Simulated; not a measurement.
## Nudged elastic band run: CH₆AlNO

Input:

```yaml
crystal:
  periodic: [false, false, false]
  atoms:
    - { symbol: C, position_ang: [-1.085496, 0.304494, -0.882029] }
    - { symbol: "N", position_ang: [-0.496604, -0.659992, 0.028615] }
    - { symbol: Al, position_ang: [1.022471, -0.572378, 0.972262] }
    - { symbol: O, position_ang: [2.067525, 0.792327, 0.909981] }
    - { symbol: H, position_ang: [-2.096181, 0.65074, -0.561139] }
    - { symbol: H, position_ang: [-0.447558, 1.211269, -0.944473] }
    - { symbol: H, position_ang: [-1.189609, -0.081031, -1.923723] }
    - { symbol: H, position_ang: [-1.066083, -1.507698, 0.115773] }
    - { symbol: H, position_ang: [1.44692, -1.77932, 1.908539] }
    - { symbol: H, position_ang: [1.927715, 1.590388, 0.379292] }
basis:
  gaussian: { orbitals: def2-SVP }
hamiltonian:
  xc: pbe
  dispersion: d4
neb:
  order_check: false
  images: 9
  f_tol: 0.05
  max_iterations: 60
  final_atoms:
    - { symbol: C, position_ang: [-1.05268765, 0.38660739, -0.63379247] }
    - { symbol: "N", position_ang: [0.2511246, -0.29173048, -0.46469597] }
    - { symbol: Al, position_ang: [1.14668016, -0.29557718, 1.40245269] }
    - { symbol: O, position_ang: [2.59183293, 0.4332616, 1.13635221] }
    - { symbol: H, position_ang: [-1.82739747, -0.15701395, -0.05994089] }
    - { symbol: H, position_ang: [-0.97966189, 1.41229535, -0.22316648] }
    - { symbol: H, position_ang: [-1.36703835, 0.45059908, -1.69512328] }
    - { symbol: H, position_ang: [0.23397789, -1.22922886, -0.89485027] }
    - { symbol: H, position_ang: [0.06599566, -0.98586751, 2.3638681] }
    - { symbol: H, position_ang: [1.02027412, 0.22545357, -0.92800564] }
  initial_path:
    images:
      - { positions_ang: [[-1.085496, 0.304494, -0.882029], [-0.496604, -0.659992, 0.028615], [1.022471, -0.572378, 0.972262], [2.067525, 0.792327, 0.909981], [-2.096181, 0.65074, -0.561139], [-0.447558, 1.211269, -0.944473], [-1.189609, -0.081031, -1.923723], [-1.066083, -1.507698, 0.115773], [1.44692, -1.77932, 1.908539], [1.927715, 1.590388, 0.379292]] }
      - { positions_ang: [[-1.08537434, 0.32457483, -0.8107293], [-0.5007073, -0.68359182, 0.01340146], [1.00824365, -0.53137172, 0.99335702], [2.14600024, 0.75845419, 0.81691859], [-2.0730626, 0.55918658, -0.69198279], [-0.66238051, 1.18279295, -0.6925276], [-1.02647821, 0.14709125, -1.76173664], [-0.8718317, -1.46191204, -0.08267306], [1.35951824, -1.60108837, 2.05528046], [1.78917252, 1.25466315, 0.16378987]] }
      - { positions_ang: [[-1.08525268, 0.34465565, -0.73942961], [-0.50481059, -0.70719164, -0.00181209], [0.9940163, -0.49036544, 1.01445203], [2.22447548, 0.72458138, 0.72385618], [-2.0499442, 0.46763317, -0.82282658], [-0.87720302, 1.1543169, -0.4405822], [-0.86334742, 0.3752135, -1.59975027], [-0.67758039, -1.41612608, -0.28111912], [1.27211648, -1.42285674, 2.20202192], [1.65063004, 0.9189383, -0.05171225]] }
      - { positions_ang: [[-1.08513102, 0.36473648, -0.66812991], [-0.50891389, -0.73079145, -0.01702563], [0.97978895, -0.44935916, 1.03554705], [2.30295072, 0.69070857, 0.63079377], [-2.0268258, 0.37607975, -0.95367036], [-1.09202553, 1.12584085, -0.18863681], [-0.70021663, 0.60333575, -1.43776391], [-0.48332909, -1.37034012, -0.47956518], [1.18471472, -1.24462511, 2.34876337], [1.51208757, 0.58321344, -0.26721438]] }
      - { positions_ang: [[-1.08500936, 0.3848173, -0.59683022], [-0.51301718, -0.75439127, -0.03223918], [0.9655616, -0.40835287, 1.05664207], [2.38142596, 0.65683576, 0.53773135], [-2.0037074, 0.28452634, -1.08451415], [-1.30684804, 1.0973648, 0.06330859], [-0.53708583, 0.831458, -1.27577755], [-0.28907778, -1.32455416, -0.67801124], [1.09731295, -1.06639348, 2.49550483], [1.37354509, 0.24748859, -0.4827165]] }
      - { positions_ang: [[-1.0848877, 0.40489813, -0.52553052], [-0.51712048, -0.77799109, -0.04745272], [0.95133425, -0.36734659, 1.07773708], [2.4599012, 0.62296295, 0.44466894], [-1.980589, 0.19297292, -1.21535794], [-1.52167055, 1.06888874, 0.31525399], [-0.37395504, 1.05958025, -1.11379119], [-0.09482648, -1.27876821, -0.8764573], [1.00991119, -0.88816185, 2.64224629], [1.23500261, -0.08823626, -0.69821863]] }
      - { positions_ang: [[-1.07844769, 0.40123998, -0.54718291], [-0.36347146, -0.68073897, -0.13090137], [0.99040343, -0.35299271, 1.1426802], [2.48628754, 0.58502268, 0.5830056], [-1.94995069, 0.12297555, -0.98427453], [-1.41326882, 1.13757007, 0.2075699], [-0.5725717, 0.93778402, -1.23005761], [-0.02906561, -1.26886034, -0.8801359], [0.82112809, -0.90770299, 2.58657065], [1.19205691, -0.02549829, -0.74417603]] }
      - { positions_ang: [[-1.07200768, 0.39758183, -0.5688353], [-0.20982245, -0.58348685, -0.21435002], [1.02947262, -0.33863883, 1.20762332], [2.51267389, 0.54708241, 0.72134225], [-1.91931239, 0.05297817, -0.75319112], [-1.30486708, 1.20625139, 0.0998858], [-0.77118837, 0.81598778, -1.34632402], [0.03669527, -1.25895247, -0.88381449], [0.63234498, -0.92724412, 2.53089501], [1.14911121, 0.03723967, -0.79013343]] }
      - { positions_ang: [[-1.06556767, 0.39392369, -0.59048769], [-0.05617343, -0.48623473, -0.29779867], [1.0685418, -0.32428494, 1.27256644], [2.53906024, 0.50914214, 0.8596789], [-1.88867408, -0.0170192, -0.52210771], [-1.19646535, 1.27493271, -0.00779829], [-0.96980503, 0.69419155, -1.46259044], [0.10245614, -1.2490446, -0.88749308], [0.44356187, -0.94678525, 2.47521937], [1.10616552, 0.09997764, -0.83609083]] }
      - { positions_ang: [[-1.05912766, 0.39026554, -0.61214008], [0.09747558, -0.3889826, -0.38124732], [1.10761098, -0.30993106, 1.33750956], [2.56544658, 0.47120187, 0.99801556], [-1.85803578, -0.08701658, -0.2910243], [-1.08806362, 1.34361403, -0.11548239], [-1.16842169, 0.57239531, -1.57885686], [0.16821702, -1.23913673, -0.89117168], [0.25477877, -0.96632638, 2.41954374], [1.06321982, 0.16271561, -0.88204824]] }
      - { positions_ang: [[-1.05268765, 0.38660739, -0.63379247], [0.2511246, -0.29173048, -0.46469597], [1.14668016, -0.29557718, 1.40245269], [2.59183293, 0.4332616, 1.13635221], [-1.82739747, -0.15701395, -0.05994089], [-0.97966189, 1.41229535, -0.22316648], [-1.36703835, 0.45059908, -1.69512328], [0.23397789, -1.22922886, -0.89485027], [0.06599566, -0.98586751, 2.3638681], [1.02027412, 0.22545357, -0.92800564]] }
```

Launched with:

```bash
$ dft run input.yaml --threads 2 --pin off --max-ram 3072MiB --backend cpu --events-out ev --progress --plain --runs-dir out
```

Output, in part (warnings, iteration lines, the closing report on the highest movable image, with atoms numbered from 0):

```
NEB end point (image 0): max|allowed force component| = 1.135e-2 eV/Å (the criterion of neb.relax_end_points is 1.000e-2)
NEB end point (image 10): max|allowed force component| = 1.147e-2 eV/Å (the criterion of neb.relax_end_points is 1.000e-2)
NEB iter   1: max|band force component| = 2.181e1 eV/Å  barrier→ = 6.7921 eV  barrier← = 5.1631 eV  Δτ_max = 0.1991 Å  (326 SCF iters)
NEB iter   2: max|band force component| = 3.929e0 eV/Å  barrier→ = 3.3873 eV  barrier← = 1.7583 eV  Δτ_max = 0.2000 Å  (312 SCF iters)
NEB iter   3: max|band force component| = 1.009e1 eV/Å  barrier→ = 1.9621 eV  barrier← = 0.3331 eV  Δτ_max = 0.1045 Å  (300 SCF iters)
NEB iter   4: max|band force component| = 2.041e0 eV/Å  barrier→ = 1.8615 eV  barrier← = 0.2325 eV  Δτ_max = 0.2000 Å  (262 SCF iters)
NEB iter   5: max|band force component| = 5.045e0 eV/Å  barrier→ = 1.8382 eV  barrier← = 0.2092 eV  Δτ_max = 0.0999 Å  (264 SCF iters)
NEB iter   6: max|band force component| = 2.402e0 eV/Å  barrier→ = 1.8472 eV  barrier← = 0.2182 eV  Δτ_max = 0.1994 Å  (261 SCF iters)
NEB iter   7: max|band force component| = 2.994e0 eV/Å  barrier→ = 1.8478 eV  barrier← = 0.2188 eV  Δτ_max = 0.1001 Å  (270 SCF iters)
NEB iter   8: max|band force component| = 8.768e-1 eV/Å  barrier→ = 1.8454 eV  barrier← = 0.2164 eV  Δτ_max = 0.2000 Å  (261 SCF iters)
NEB iter   9: max|band force component| = 6.111e-1 eV/Å  barrier→ = 1.8242 eV  barrier← = 0.1952 eV  Δτ_max = 0.2000 Å  (264 SCF iters)
NEB iter  10: max|band force component| = 1.012e0 eV/Å  barrier→ = 1.7220 eV  barrier← = 0.0930 eV  Δτ_max = 0.1004 Å  (271 SCF iters)
NEB iter  11: max|band force component| = 4.228e-1 eV/Å  barrier→ = 1.7378 eV  barrier← = 0.1088 eV  CI = image 8  Δτ_max = 0.2000 Å  (263 SCF iters)
NEB iter  12: max|band force component| = 9.050e-1 eV/Å  barrier→ = 1.7232 eV  barrier← = 0.0942 eV  CI = image 8  Δτ_max = 0.1002 Å  (271 SCF iters)
NEB iter  13: max|band force component| = 5.196e-1 eV/Å  barrier→ = 1.7228 eV  barrier← = 0.0938 eV  CI = image 8  Δτ_max = 0.0999 Å  (260 SCF iters)
NEB iter  14: max|band force component| = 3.635e-1 eV/Å  barrier→ = 1.7184 eV  barrier← = 0.0894 eV  CI = image 8  Δτ_max = 0.0999 Å  (253 SCF iters)
NEB iter  15: max|band force component| = 3.807e-1 eV/Å  barrier→ = 1.7344 eV  barrier← = 0.1054 eV  CI = image 8  Δτ_max = 0.1002 Å  (256 SCF iters)
NEB iter  16: max|band force component| = 2.208e-1 eV/Å  barrier→ = 1.7464 eV  barrier← = 0.1173 eV  CI = image 8  Δτ_max = 0.0998 Å  (253 SCF iters)
NEB iter  17: max|band force component| = 2.406e-1 eV/Å  barrier→ = 1.7737 eV  barrier← = 0.1447 eV  CI = image 8  Δτ_max = 0.1000 Å  (257 SCF iters)
NEB iter  18: max|band force component| = 1.095e-1 eV/Å  barrier→ = 1.7789 eV  barrier← = 0.1499 eV  CI = image 8  Δτ_max = 0.0736 Å  (263 SCF iters)
NEB iter  19: max|band force component| = 1.023e-1 eV/Å  barrier→ = 1.7760 eV  barrier← = 0.1470 eV  CI = image 8  Δτ_max = 0.0524 Å  (264 SCF iters)
NEB iter  20: max|band force component| = 7.268e-2 eV/Å  barrier→ = 1.7746 eV  barrier← = 0.1455 eV  CI = image 8  Δτ_max = 0.0604 Å  (264 SCF iters)
NEB iter  21: max|band force component| = 1.281e-1 eV/Å  barrier→ = 1.7747 eV  barrier← = 0.1457 eV  CI = image 8  Δτ_max = 0.0303 Å  (266 SCF iters)
NEB iter  22: max|band force component| = 2.044e-1 eV/Å  barrier→ = 1.7740 eV  barrier← = 0.1450 eV  CI = image 8  Δτ_max = 0.0151 Å  (268 SCF iters)
NEB iter  23: max|band force component| = 3.164e-2 eV/Å  barrier→ = 1.7739 eV  barrier← = 0.1449 eV  CI = image 8  Δτ_max = 0.0000 Å  (530 SCF iters)
Total energy: -11254.06023828 eV, -413.5790854809 hartree
Atom 0 at    -1.065515     0.429128    -0.667941 Å, force     0.012365    -0.008449     0.001286 eV/Å
Atom 1 at     0.123627    -0.382720    -0.374019 Å, force    -0.022503     0.009523     0.004688 eV/Å
Atom 2 at     1.070641    -0.414910     1.369899 Å, force    -0.011984    -0.006058    -0.001080 eV/Å
Atom 3 at     2.246486     0.466608     0.563690 Å, force     0.007143     0.002139    -0.004362 eV/Å
Atom 4 at    -2.006850    -0.074835    -0.362748 Å, force    -0.000878     0.000334     0.002216 eV/Å
Atom 5 at    -0.998802     1.386039    -0.110916 Å, force     0.001445     0.001118    -0.002205 eV/Å
Atom 6 at    -1.141062     0.678524    -1.747550 Å, force    -0.001358    -0.002916     0.000335 eV/Å
Atom 7 at     0.147610    -1.229269    -0.959386 Å, force     0.005777    -0.000402    -0.000346 eV/Å
Atom 8 at     0.510844    -1.104079     2.685891 Å, force     0.001321    -0.001288     0.000074 eV/Å
Atom 9 at     1.196121     0.194313    -0.393822 Å, force     0.008673     0.005999    -0.000606 eV/Å
Dipole moment:    -0.826096    -0.361241    -0.255547 e Å
```

The run converged. A vibrational analysis at the climbing image gives one clearly imaginary mode, 942i cm⁻¹: a first-order saddle point. The orbitals stay closed-shell, which can raise the energy where a bond breaks towards radicals; this wasn't checked here.

Final band (atoms are numbered from 1 in the order of the input):

```
image  path coordinate (Å)  energy (kcal/mol)  O4–H10 (Å)  N2–H10 (Å)
    0                 0.00                0.0        0.97        3.33
    1                 0.56                0.4        0.97        3.34
    2                 1.11                1.5        0.97        3.31
    3                 1.67                3.5        0.97        3.28
    4                 2.22                6.0        0.97        3.19
    5                 2.77                8.5        0.97        2.94
    6                 3.33               13.6        0.98        2.41
    7                 3.88               23.9        1.03        1.82
    8                 4.44               40.9        1.45        1.22
    9                 5.05               38.0        2.17        1.05
   10                 5.67               37.6        2.60        1.04
```

Run time: 3.1 min on 2 threads of AMD EPYC 7R13 Processor (Zen 3), with other jobs on the host, peak memory 0.14 GiB.
